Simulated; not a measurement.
**Nudged elastic band run: CH$_{6}$BClS**

Input:

```yaml
crystal:
  periodic: [false, false, false]
  atoms:
    - { symbol: B, position_ang: [0.131216, 0.092715, 0.22043] }
    - { symbol: Cl, position_ang: [0.217656, -0.828888, 1.813516] }
    - { symbol: C, position_ang: [1.413212, -0.010118, -0.721846] }
    - { symbol: H, position_ang: [1.456149, -1.047604, -1.118243] }
    - { symbol: H, position_ang: [1.366171, 0.662799, -1.60421] }
    - { symbol: H, position_ang: [2.374318, 0.163924, -0.193406] }
    - { symbol: H, position_ang: [-0.978055, 0.052126, -0.296704] }
    - { symbol: S, position_ang: [0.046728, 2.160791, 0.787084] }
    - { symbol: H, position_ang: [1.102043, 2.207028, 1.655134] }
    - { symbol: H, position_ang: [-0.845138, 2.023926, 1.810645] }
basis:
  gaussian: { orbitals: def2-SVP }
hamiltonian:
  xc: pbe
neb:
  order_check: false
  images: 7
  f_tol: 0.03
  max_iterations: 60
  final_atoms:
    - { symbol: B, position_ang: [0.10492728, 0.90863248, -0.36589889] }
    - { symbol: Cl, position_ang: [-0.37394702, -0.9327443, 2.68199208] }
    - { symbol: C, position_ang: [1.41950159, 0.15736146, -0.74945735] }
    - { symbol: H, position_ang: [1.36018497, -0.85615061, -0.28938908] }
    - { symbol: H, position_ang: [1.47434969, -0.01957721, -1.84438924] }
    - { symbol: H, position_ang: [2.36119135, 0.63021326, -0.40730055] }
    - { symbol: H, position_ang: [-0.9808879, 0.59245982, -0.81358174] }
    - { symbol: S, position_ang: [-0.01677696, 2.28997194, 0.78829792] }
    - { symbol: H, position_ang: [1.30445057, 2.40777113, 1.11895429] }
    - { symbol: H, position_ang: [-0.36869358, 0.29876104, 2.23317257] }
  initial_path:
    images:
      - { positions_ang: [[0.131216, 0.092715, 0.22043], [0.217656, -0.828888, 1.813516], [1.413212, -0.010118, -0.721846], [1.456149, -1.047604, -1.118243], [1.366171, 0.662799, -1.60421], [2.374318, 0.163924, -0.193406], [-0.978055, 0.052126, -0.296704], [0.046728, 2.160791, 0.787084], [1.102043, 2.207028, 1.655134], [-0.845138, 2.023926, 1.810645]] }
      - { positions_ang: [[0.09312761, 0.07790581, 0.1609495], [0.15112258, -0.62339097, 1.90812949], [1.40311876, -0.01128788, -0.74171446], [1.50634376, -1.05360182, -1.085522], [1.34250969, 0.62626112, -1.64578233], [2.3203831, 0.24217134, -0.19272121], [-0.99432777, 0.06187539, -0.37858547], [0.07559108, 2.14307243, 0.76859454], [1.00151592, 2.17537135, 1.7427554], [-0.61508472, 1.83832223, 1.81629655]] }
      - { positions_ang: [[0.05503922, 0.06309661, 0.101469], [0.08458916, -0.41789393, 2.00274298], [1.39302552, -0.01245776, -0.76158292], [1.55653851, -1.05959964, -1.052801], [1.31884837, 0.58972324, -1.68735466], [2.2664482, 0.32041868, -0.19203642], [-1.01060054, 0.07162477, -0.46046694], [0.10445417, 2.12535386, 0.75010507], [0.90098884, 2.14371471, 1.83037679], [-0.38503145, 1.65271846, 1.82194809]] }
      - { positions_ang: [[0.01695083, 0.04828742, 0.0419885], [0.01805573, -0.2123969, 2.09735646], [1.38293228, -0.01362763, -0.78145138], [1.60673327, -1.06559746, -1.02008], [1.29518706, 0.55318535, -1.72892699], [2.2125133, 0.39866602, -0.19135163], [-1.02687331, 0.08137416, -0.5423484], [0.13331725, 2.10763529, 0.73161561], [0.80046176, 2.11205806, 1.91799819], [-0.15497817, 1.46711469, 1.82759964]] }
      - { positions_ang: [[-0.02113756, 0.03347823, -0.017492], [-0.04847769, -0.00689987, 2.19196995], [1.37283904, -0.01479751, -0.80131984], [1.65692802, -1.07159528, -0.987359], [1.27152575, 0.51664747, -1.77049931], [2.1585784, 0.47691336, -0.19066684], [-1.04314608, 0.09112354, -0.62422987], [0.16218033, 2.08991672, 0.71312615], [0.69993468, 2.08040142, 2.00561958], [0.07507511, 1.28151092, 1.83325118]] }
      - { positions_ang: [[0.01037865, 0.25226679, -0.10459372], [-0.12984502, -0.23836098, 2.31447548], [1.38450467, 0.02824223, -0.78835421], [1.58274226, -1.01773411, -0.81286652], [1.32223174, 0.3825913, -1.7889718], [2.20923164, 0.51523833, -0.24482526], [-1.02758153, 0.21645761, -0.67156784], [0.11744101, 2.13993052, 0.73191909], [0.85106365, 2.16224385, 1.78395326], [-0.03586706, 1.03582345, 1.93323153]] }
      - { positions_ang: [[0.04189486, 0.47105535, -0.19169545], [-0.21121236, -0.46982208, 2.43698101], [1.39617031, 0.07128197, -0.77538859], [1.5085565, -0.96387294, -0.63837404], [1.37293772, 0.24853513, -1.80744428], [2.25988488, 0.55356331, -0.29898369], [-1.01201699, 0.34179168, -0.71890581], [0.07270169, 2.18994433, 0.75071203], [1.00219262, 2.24408628, 1.56228693], [-0.14680924, 0.79013598, 2.03321187]] }
      - { positions_ang: [[0.07341107, 0.68984391, -0.27879717], [-0.29257969, -0.70128319, 2.55948654], [1.40783595, 0.11432171, -0.76242297], [1.43437074, -0.91001178, -0.46388156], [1.42364371, 0.11447896, -1.82591676], [2.31053811, 0.59188828, -0.35314212], [-0.99645244, 0.46712575, -0.76624377], [0.02796236, 2.23995813, 0.76950498], [1.1533216, 2.3259287, 1.34062061], [-0.25775141, 0.54444851, 2.13319222]] }
      - { positions_ang: [[0.10492728, 0.90863248, -0.36589889], [-0.37394702, -0.9327443, 2.68199208], [1.41950159, 0.15736146, -0.74945735], [1.36018497, -0.85615061, -0.28938908], [1.47434969, -0.01957721, -1.84438924], [2.36119135, 0.63021326, -0.40730055], [-0.9808879, 0.59245982, -0.81358174], [-0.01677696, 2.28997194, 0.78829792], [1.30445057, 2.40777113, 1.11895429], [-0.36869358, 0.29876104, 2.23317257]] }
```

Command:

```bash
$ dft run input.yaml --threads 2 --pin off --max-ram 3072MiB --backend cpu --events-out ev --progress --plain --runs-dir out
```

Output, in part (warnings, iteration lines, the closing report on the highest movable image, with atoms numbered from 0):

```
NEB end point (image 0): max|allowed force component| = 1.443e-2 eV/Å (the criterion of neb.relax_end_points is 1.000e-2)
NEB end point (image 8): max|allowed force component| = 1.228e-2 eV/Å (the criterion of neb.relax_end_points is 1.000e-2)
NEB iter   1: max|band force component| = 7.683e0 eV/Å  barrier→ = 4.6019 eV  barrier← = 4.4659 eV  Δτ_max = 0.2000 Å  (241 SCF iters)
NEB iter   2: max|band force component| = 3.516e0 eV/Å  barrier→ = 2.4393 eV  barrier← = 2.3033 eV  Δτ_max = 0.2000 Å  (224 SCF iters)
NEB iter   3: max|band force component| = 1.226e0 eV/Å  barrier→ = 1.3602 eV  barrier← = 1.2243 eV  Δτ_max = 0.2000 Å  (202 SCF iters)
NEB iter   4: max|band force component| = 6.327e-1 eV/Å  barrier→ = 0.8477 eV  barrier← = 0.7117 eV  Δτ_max = 0.2000 Å  (198 SCF iters)
NEB iter   5: max|band force component| = 8.330e-1 eV/Å  barrier→ = 0.6784 eV  barrier← = 0.5424 eV  Δτ_max = 0.1005 Å  (202 SCF iters)
NEB iter   6: max|band force component| = 8.340e-1 eV/Å  barrier→ = 0.6381 eV  barrier← = 0.5022 eV  Δτ_max = 0.1009 Å  (192 SCF iters)
NEB iter   7: max|band force component| = 5.808e-1 eV/Å  barrier→ = 0.5775 eV  barrier← = 0.4416 eV  Δτ_max = 0.1013 Å  (190 SCF iters)
NEB iter   8: max|band force component| = 3.014e-1 eV/Å  barrier→ = 0.5434 eV  barrier← = 0.4075 eV  CI = image 4  Δτ_max = 0.2000 Å  (188 SCF iters)
NEB iter   9: max|band force component| = 4.047e-1 eV/Å  barrier→ = 0.5388 eV  barrier← = 0.4029 eV  CI = image 4  Δτ_max = 0.1009 Å  (188 SCF iters)
NEB iter  10: max|band force component| = 1.567e-1 eV/Å  barrier→ = 0.5409 eV  barrier← = 0.4050 eV  CI = image 4  Δτ_max = 0.1932 Å  (191 SCF iters)
NEB iter  11: max|band force component| = 1.998e-1 eV/Å  barrier→ = 0.5382 eV  barrier← = 0.4022 eV  CI = image 4  Δτ_max = 0.1012 Å  (194 SCF iters)
NEB iter  12: max|band force component| = 8.024e-2 eV/Å  barrier→ = 0.5367 eV  barrier← = 0.4008 eV  CI = image 4  Δτ_max = 0.0587 Å  (186 SCF iters)
NEB iter  13: max|band force component| = 5.294e-2 eV/Å  barrier→ = 0.5364 eV  barrier← = 0.4004 eV  CI = image 4  Δτ_max = 0.0344 Å  (187 SCF iters)
NEB iter  14: max|band force component| = 2.663e-2 eV/Å  barrier→ = 0.5363 eV  barrier← = 0.4003 eV  CI = image 4  Δτ_max = 0.0000 Å  (377 SCF iters)
Total energy: -25148.36817539 eV, -924.1854842692 hartree
Atom 0 at     0.024157     0.434781     0.044245 Å, force     0.000031    -0.002639    -0.010476 eV/Å
Atom 1 at    -0.072297    -0.582984     2.011484 Å, force     0.000053    -0.002875     0.001766 eV/Å
Atom 2 at     1.387550     0.052481    -0.645090 Å, force    -0.002105     0.001803     0.003193 eV/Å
Atom 3 at     1.424731    -1.024377    -0.907890 Å, force     0.001057    -0.001230    -0.001589 eV/Å
Atom 4 at     1.471382     0.621334    -1.598093 Å, force    -0.000284     0.000565     0.000571 eV/Å
Atom 5 at     2.283939     0.289872    -0.035914 Å, force     0.000071     0.000230     0.000682 eV/Å
Atom 6 at    -1.059266     0.131255    -0.412195 Å, force     0.000849     0.000850     0.004031 eV/Å
Atom 7 at    -0.144199     2.213556     0.832407 Å, force     0.002489     0.000490    -0.000011 eV/Å
Atom 8 at     1.179877     2.429819     1.088216 Å, force    -0.001267    -0.000234     0.000007 eV/Å
Atom 9 at    -0.211574     0.910962     1.975229 Å, force    -0.000894     0.003039     0.001827 eV/Å
Dipole moment:     0.256083     0.211231     0.014143 e Å
```

The run converged. A vibrational analysis at the climbing image gives one clearly imaginary mode, 442i cm⁻¹: a first-order saddle point. The orbitals stay closed-shell, which can raise the energy where a bond breaks towards radicals; this wasn't checked here.

Final band (atoms are numbered from 1 in the order of the input):

```csv
image,path coordinate (Å),energy (eV),B1–Cl2 (Å),S8–H10 (Å),Cl2–H10 (Å)
0,0.00,0.00,1.84,1.36,3.04
1,0.48,0.02,1.84,1.36,2.86
2,0.96,0.07,1.86,1.37,2.52
3,1.44,0.26,1.94,1.42,1.98
4,1.92,0.54,2.22,1.73,1.50
5,2.45,0.30,2.76,2.13,1.34
6,2.98,0.17,3.26,2.38,1.31
7,3.52,0.14,3.54,2.47,1.31
8,4.05,0.14,3.59,2.49,1.31
```

Run time: 3 min on 2 threads of Intel(R) Xeon(R) Platinum 8259CL CPU @ 2.50GHz (Skylake/Cascade Lake) (shared host), peak memory 0.16 GiB.
